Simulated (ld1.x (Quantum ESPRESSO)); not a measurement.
**Reading a pseudo-wave (Am)**

Columns: radius, all-electron u(r) and pseudo u(r) of the 6d shell (level -6.73 eV) of americium in the configuration [Xe] 4f14 5d10 5f7 6s2 6p6 6d0 7s1 7p0; PBE, scalar-relativistic, PAW scheme, ld1.x (Quantum ESPRESSO) 7.5.

```csv
r (bohr),all-electron,pseudo
0.188,-0.0964,-0.0010
0.375,-0.0322,-0.0076
0.562,0.2298,-0.0245
0.750,0.2301,-0.0552
0.938,0.0697,-0.1006
1.125,-0.1227,-0.1592
1.312,-0.2910,-0.2281
1.500,-0.4199,-0.3028
1.688,-0.5096,-0.3773
1.875,-0.5663,-0.4453
2.062,-0.5980,-0.5022
2.250,-0.6110,-0.5447
2.438,-0.6103,-0.5706
2.625,-0.5999,-0.5801
2.812,-0.5829,-0.5756
3.000,-0.5611,-0.5598
3.188,-0.5363,-0.5367
3.375,-0.5097,-0.5100
3.562,-0.4820,-0.4821
3.750,-0.4538,-0.4538
3.938,-0.4256,-0.4256
4.125,-0.3979,-0.3979
4.312,-0.3708,-0.3708
4.500,-0.3445,-0.3445
4.688,-0.3193,-0.3193
4.875,-0.2954,-0.2954
```

Task: How many radial nodes do the two functions have?

Result: The all-electron 6d function has n − l − 1 = 3 (the table is too coarse to show those close to the nucleus); the pseudo-wave has 0, since the states of the same l below it are removed with the core.

Task: At about which radius was the pseudo-wave matched?

Result: 3.70 bohr. The columns agree to 0.0005 from 3.19 bohr on; several derivatives are matched, so the curves merge somewhat inside the radius.

Task: Is the pseudo-wave norm-conserving?

Result: No, it belongs to a PAW set: the norm inside the radius is not constrained, and the difference is carried by the augmentation charge.

Time and hardware: the calculation behind this took 6.2 s on one thread (processor not recorded).
